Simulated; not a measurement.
Results of a calculation; reference values are marked as such.
Species: Pu52+. Configuration: [Kr] 4d6. Level of theory: non-relativistic Kohn-Sham, TPSS, spin-polarised, spherical densities, point nucleus; open shells are filled with parallel spins first (spin-orbit coupling, left out, can overturn this in heavy ions); meta-GGA in the generalised Kohn-Sham scheme; relativity is left out, which matters for an element this heavy (a radial shooting solver on a logarithmic mesh with Libxc functionals).

Unscreened Slater integrals over Kohn-Sham orbitals (hartree). They are taken over the spin-up orbitals.

| integral | value |
|---|---|
| F0(4d,4d) | 2.9334 |
| F2(4d,4d) | 1.4988 |
| F4(4d,4d) | 1.0238 |
| F0(4d,4p) | 2.8641 |
| F2(4d,4p) | 1.4633 |
| G1(4d,4p) | 1.7573 |
| G3(4d,4p) | 1.1432 |
| F0(4d,4s) | 2.8400 |
| G2(4d,4s) | 1.3317 |
| F0(4p,4p) | 2.8106 |
| F2(4p,4p) | 1.4669 |
| F0(4p,4s) | 2.7885 |
| G1(4p,4s) | 1.8704 |
| F0(4s,4s) | 2.7691 |

Derived for the open shells (J is the average intra-shell exchange parameter used in DFT+U). 4d: Racah B = F2/49 - 5 F4/441 = 0.01898 hartree, C = 35 F4/441 = 0.08125 hartree, C/B = 4.28, F4/F2 = 0.683, J = (F2 + F4)/14 = 0.1802 hartree.

The calculation behind this took 0.12 s (wall time) on one thread (processor not recorded).
